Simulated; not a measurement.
The holmium ion Ho4+, configuration [Xe] 4f7 6p2 (not the ground configuration).

Calculated with a radial shooting solver on a logarithmic mesh with Libxc functionals: scalar-relativistic Kohn-Sham, exchange-only PBE, spin-polarised, spherical densities, finite nucleus; open shells are filled with parallel spins first (spin-orbit coupling, left out, can overturn this in heavy ions); Fermi nuclear charge, rms radius 5.2022 fm.

Energy parts (Ry):
total: -25211.6546
kinetic: 27270.9171
electron-nucleus: -61424.6782
Hartree: 9469.2722
exchange: -527.1657

Orbitals (lengths in bohr, moments of r in powers of bohr; r(90%) holds 90 % of the orbital's charge):
\begin{tabular}{lrrrrr}
orbital & occ. & eigenvalue (Ry) & <r> & <r^2> & r(90%) \\ \hline
1s up & 1 & -4084.273 & 0.02074 & 0.0005883 & 0.0376 \\
1s down & 1 & -4084.270 & 0.02074 & 0.0005883 & 0.0376 \\
2s up & 1 & -688.3270 & 0.08811 & 0.009173 & 0.136 \\
2s down & 1 & -688.3190 & 0.08811 & 0.009172 & 0.136 \\
2p up & 3 & -610.5421 & 0.07808 & 0.007443 & 0.127 \\
2p down & 3 & -610.5349 & 0.07808 & 0.007443 & 0.127 \\
3s up & 1 & -158.8847 & 0.2300 & 0.06047 & 0.337 \\
3s down & 1 & -158.6081 & 0.2298 & 0.06034 & 0.337 \\
3p up & 3 & -135.1124 & 0.2291 & 0.06082 & 0.343 \\
3p down & 3 & -134.8361 & 0.2288 & 0.06066 & 0.342 \\
3d up & 5 & -104.8861 & 0.2081 & 0.05085 & 0.324 \\
3d down & 5 & -104.6747 & 0.2078 & 0.05066 & 0.323 \\
4s up & 1 & -36.52840 & 0.5155 & 0.2998 & 0.739 \\
4s down & 1 & -35.93791 & 0.5158 & 0.3001 & 0.740 \\
4p up & 3 & -28.63580 & 0.5447 & 0.3372 & 0.791 \\
4p down & 3 & -28.05577 & 0.5453 & 0.3379 & 0.792 \\
4d up & 5 & -17.96423 & 0.5841 & 0.3945 & 0.873 \\
4d down & 5 & -17.39535 & 0.5857 & 0.3970 & 0.877 \\
5s up & 1 & -8.46594 & 1.169 & 1.529 & 1.66 \\
5s down & 1 & -8.19686 & 1.185 & 1.570 & 1.69 \\
5p up & 3 & -6.30424 & 1.317 & 1.950 & 1.89 \\
4f up & 7 & -6.17998 & 0.6813 & 0.5682 & 1.11 \\
5p down & 3 & -6.09495 & 1.335 & 2.000 & 1.92 \\
4f down & 0 & -5.63886 & 0.6965 & 0.5988 & 1.14 \\
5d up & 0 & -3.58585 & 1.696 & 3.273 & 2.51 \\
5d down & 0 & -3.43412 & 1.699 & 3.269 & 2.49 \\
6s up & 0 & -2.93260 & 2.567 & 7.296 & 3.59 \\
6s down & 0 & -2.71763 & 2.537 & 7.149 & 3.56 \\
6p up & 2 & -2.35635 & 2.926 & 9.492 & 4.10 \\
\end{tabular}

The highest occupied level is 6p up at -32.060 eV. The configuration is held as typed, so some empty levels lie below it. The density falls to 0.001 e/bohr^3 at r = 4.32 bohr. The electron density at the nucleus is 8.475e+05 e/bohr^3 (large components only). Spin moment in Bohr magnetons: 9.

Time and hardware: the calculation behind this took 0.25 s of wall time on one thread (processor not recorded).
